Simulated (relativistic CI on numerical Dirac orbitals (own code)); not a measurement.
Rf³⁺: q coefficients and field-shift factors

Computed by Dirac-Coulomb-Breit CI, separate exchange-only KLI orbitals for each configuration, valence Slater integrals scaled by 0.85, P86 correlation energy added to each configuration, derivatives by finite differences, QED left out (own radial code, finite nucleus).

CI space (outside the closed core [Rn]): 5f14 7s, 5f14 6d, 5f14 7p, 5f14 7d, 5f14 7f, 5f13 6d2, 5f14 8s, 5f14 6f. Levels of other configurations are missing.

With x = (α/α₀)² − 1 an excitation energy changes as ω = ω₀ + qx; K = 2q/ω₀ is the relative enhancement. Terms are leading LS components, so labels can repeat. The field-shift factor is F = δν/δ⟨r²⟩ for the transition from the lowest level.

Lowest level 5f14 7s 2S_1/2.

```tsv
Level	ω₀ (cm⁻¹)	q (cm⁻¹)	K	F (GHz/fm²)
5f14 6d 2D_3/2	1.8	76190	86700	-419
5f14 6d 2D_5/2	7444.5	80030	21.5	-405
5f14 7p 2P°_1/2	49512.2	22580	0.912	-324
5f14 7p 2P°_3/2	71945.7	60400	1.68	-369
5f14 8s 2S_1/2	121575.1	41820	0.688	-242
5f13 6d2 4F°_7/2	126685.1	-22970	-0.363	-279
5f13 6d2 4D°_5/2	127108.3	-22410	-0.353	-279
5f13 6d2 4P°_3/2	127849.3	-22310	-0.349	-279
5f14 7d 2D_3/2	127951.2	64080	1	-372
5f13 6d2 2I°_11/2	129472.1	-22480	-0.347	-279
5f13 6d2 4H°_9/2	130468.4	-22420	-0.344	-279
5f14 7d 2D_5/2	130565.7	66380	1.02	-371
5f13 6d2 4F°_9/2	133473.1	-18680	-0.28	-266
5f13 6d2 4P°_1/2	134818.7	-18250	-0.271	-266
5f13 6d2 4D°_7/2	135401.0	-18550	-0.274	-266
5f13 6d2 4I°_13/2	135631.4	-18230	-0.269	-266
5f13 6d2 4P°_5/2	136066.3	-10150	-0.149	-274
5f13 6d2 4S°_3/2	136169.8	-18350	-0.27	-266
5f13 6d2 4H°_11/2	137195.2	-18220	-0.266	-266
5f14 6f 2F°_5/2	137596.4	43620	0.634	-340
5f14 6f 2F°_7/2	138068.9	18230	0.264	-300
5f14 6f 2F°_7/2	138292.5	23400	0.338	-323
5f13 6d2 4I°_15/2	139407.3	-17420	-0.25	-263
```

For a near-neutral ion this model can misplace configurations by up to about 10,000 cm⁻¹ (more where the count of f electrons changes) and terms by 10 to 25 % of their spread. Rates follow the energies as ν³ (E1, M1) or ν⁵ (E2), so they and the lifetimes can be off by large factors. The fine structure of a lone outer electron comes out too small, for d and f at times inverted, and misplaced configurations move strength between like terms.
